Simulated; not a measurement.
Question: Og, configuration [Rn] 5f14 6d10 7s2 7p6 (a chosen configuration; the ground configuration is not known). Calculated with a radial shooting solver on a logarithmic mesh with Libxc functionals: Dirac Kohn-Sham, LDA (Slater exchange, Perdew-Wang correlation), spin-unpolarised, spherical densities, finite nucleus; Fermi nuclear charge, rms radius 6.14 fm (estimated from 0.836 A^(1/3) + 0.57 fm). Some entries of the table are withheld. Estimate them.

| orbital | occ. | eigenvalue (hartree) | r(max) (bohr) |
|---|---|---|---|
| 1s1/2 | 2 | -8136.063 | 0.004513 |
| 2s1/2 | 2 | -1699.265 | 0.03108 |
| 2p1/2 | 2 | -1667.270 | 0.01923 |
| 2p3/2 | 4 | -1124.951 | 0.03247 |
| 3s1/2 | 2 | (1) | 0.09053 |
| 3p1/2 | 2 | -443.4702 | 0.08146 |
| 3p3/2 | 4 | -311.1091 | 0.1069 |
| 3d3/2 | 4 | -280.5386 | 0.08035 |
| 3d5/2 | 6 | -259.6079 | 0.08635 |
| 4s1/2 | 2 | -135.7920 | 0.2011 |
| 4p1/2 | 2 | -126.4498 | 0.1945 |
| 4p3/2 | 4 | -88.05044 | 0.2406 |
| 4d3/2 | 4 | -72.99681 | 0.2266 |
| 4d5/2 | 6 | -67.20055 | 0.2379 |
| 4f5/2 | 6 | -47.52323 | 0.1927 |
| 4f7/2 | 8 | -45.78789 | 0.1975 |
| 5s1/2 | 2 | -37.53898 | 0.3978 |
| 5p1/2 | 2 | -33.15247 | 0.3987 |
| 5p3/2 | 4 | -21.67314 | 0.4832 |
| 5d3/2 | 4 | -15.15551 | 0.4949 |
| 5d5/2 | 6 | -13.60349 | 0.5174 |
| 6s1/2 | 2 | -8.03301 | 0.7705 |
| 6p1/2 | 2 | -6.30333 | 0.7980 |
| 5f5/2 | 6 | (2) | 0.5418 |
| 5f7/2 | 8 | (3) | 0.5533 |
| 6p3/2 | 4 | -3.55725 | 0.9829 |
| 6d3/2 | 4 | -1.44784 | (4) |
| 6d5/2 | 6 | -1.19045 | (5) |
| 7s1/2 | 2 | -0.99964 | 1.628 |
| 7p1/2 | 2 | -0.54634 | 1.809 |
| 7p3/2 | 4 | -0.20957 | 2.455 |

Answer: 
(1) 3s1/2 eigenvalue (hartree): -461.4518
(2) 5f5/2 eigenvalue (hartree): -5.77645
(3) 5f7/2 eigenvalue (hartree): -5.41586
(4) 6d3/2 r(max) (bohr): 1.117
(5) 6d5/2 r(max) (bohr): 1.180

Timing: the calculation behind this took 0.27 s (wall time) on one thread (processor not recorded).
